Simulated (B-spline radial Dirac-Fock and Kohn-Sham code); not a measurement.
## X-ray form factors of radium in several charge states

These are calculated numbers from a radial atomic solver; the model is Dirac-Fock densities.

Configurations: Ra³²⁺ [Kr] 4d10 4f10; Ra³³⁺ [Kr] 4d10 4f9; Ra³⁴⁺ [Kr] 4d10 4f8; Ra³⁷⁺ [Kr] 4d10 4f5. The first column is f₀ of Ra³²⁺, the others are differences from it.

```tsv
s (Å⁻¹)	Ra³²⁺	Δ Ra³³⁺	Δ Ra³⁴⁺	Δ Ra³⁷⁺
0	56.000	-1.000	-2.000	-5.000
0.05	55.916	-0.996	-1.993	-4.983
0.1	55.664	-0.985	-1.971	-4.931
0.15	55.248	-0.967	-1.934	-4.845
0.2	54.674	-0.941	-1.885	-4.728
0.25	53.948	-0.910	-1.823	-4.581
0.3	53.081	-0.872	-1.749	-4.407
0.35	52.083	-0.830	-1.666	-4.209
0.4	50.967	-0.783	-1.574	-3.991
0.45	49.746	-0.733	-1.476	-3.756
0.5	48.435	-0.681	-1.373	-3.509
0.6	45.601	-0.572	-1.158	-2.991
0.7	42.583	-0.464	-0.943	-2.467
0.8	39.497	-0.361	-0.738	-1.963
0.9	36.444	-0.267	-0.551	-1.500
1	33.511	-0.187	-0.390	-1.092
1.1	30.763	-0.120	-0.255	-0.746
1.2	28.244	-0.068	-0.148	-0.465
1.4	23.982	0.000	-0.008	-0.083
1.6	20.742	+0.030	+0.056	+0.109
```
